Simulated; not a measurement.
Reactions of C2H7BFGa, SMILES `C[BH][Ga]([CH3])[F]`.

Program: an electronic-structure code. Geometries: PBE0-D4/def2-TZVP. ΔE: electronic, gas phase. CCSD(T)/CBS is the MP2 limit (def2-TZVPP, def2-QZVPP) plus CCSD(T) − MP2 in def2-TZVPP, frozen cores. This one scheme is used for every species. For Ga outer-core shells are correlated without core-valence functions, which leaves a few kJ/mol of doubt a bond. Scalar relativity is left out up to krypton. One conformer a species, not always the lowest.

```
                                                           reaction  MP2/CBS(def2) (eV)  CCSD(T)/CBS(def2) (eV)
`C[BH][Ga]([CH3])[F]` + `C[SiH2]N` → `CBN[SiH2]C` + `[CH3][GaH][F]`               -1.59                   -1.55
          `C[BH][Ga]([CH3])[F]` + H₂S → `[CH3][Ga]([F])[SH]` + `BC`               -1.18                   -1.10
     `C[BH][Ga]([CH3])[F]` + ethanol → `CC[O][Ga]([CH3])[F]` + `BC`               -0.89                   -0.82
       `C[BH][Ga]([CH3])[F]` + SiH₄ → `[CH3][Ga]([F])[SiH3]` + `BC`               -0.29                   -0.29
```

Largest T1 diagnostic: 0.014, for `[CH3][Ga]([F])[SiH3]`.

Wall-clock times of runs on species here: PBE0-D4/def2-TZVP vibrational analysis (9 runs), 2.9 s to 3.6 min each. They ran on 2 to 4 threads of Arm Neoverse V2 (where recorded). Some shared hosts; development build.
